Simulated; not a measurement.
Results of a calculation; reference values are marked as such.
Species: Tl4+. Configuration: [Kr] 4d10 4f14 5s1 5p6 5d10 (not the ground configuration).

Level of theory: scalar-relativistic Kohn-Sham, r2SCAN, spin-unpolarised, spherical densities, finite nucleus; meta-GGA in the generalised Kohn-Sham scheme; Fermi nuclear charge, rms radius 5.4759 fm (a radial shooting solver on a logarithmic mesh with Libxc functionals).

Energy parts (Ry):
total: -40469.3484
kinetic: 45554.8451
electron-nucleus: -100622.9943
Hartree: 15353.1333
exchange-correlation: -754.3326

Orbitals (lengths in bohr, moments of r in powers of bohr; r(max) is where P^2 peaks):
orbital  occ.  eigenvalue (Ry)   r(max)       <r^4>
1s          2        -6301.737  0.01003   3.762e-07
2s          2        -1127.322  0.05812  0.00005454
2p          6        -970.1607  0.04832  0.00004495
3s          2        -272.7999   0.1638    0.001956
3p          6        -227.3681   0.1637    0.002174
3d         10        -180.1417   0.1335    0.001675
4s          2        -64.30512   0.3689     0.04301
4p          6        -49.34616   0.3887     0.05754
4d         10        -31.70136   0.3954     0.07811
5s          1        -13.39012   0.8070       1.055
4f         14        -12.20855   0.3588      0.1341
5p          6         -9.26285   0.9004       1.837
5d         10         -4.51476    1.086       5.563

The highest occupied level is 5d at -61.426 eV. Summed over all electrons, <r^2> = 34.24 bohr^2, which gives a Langevin (diamagnetic) susceptibility term of -27.1 x 10^-6 cm^3/mol.

Timing: the calculation behind this took 0.26 s (wall time) on one thread (processor not recorded).
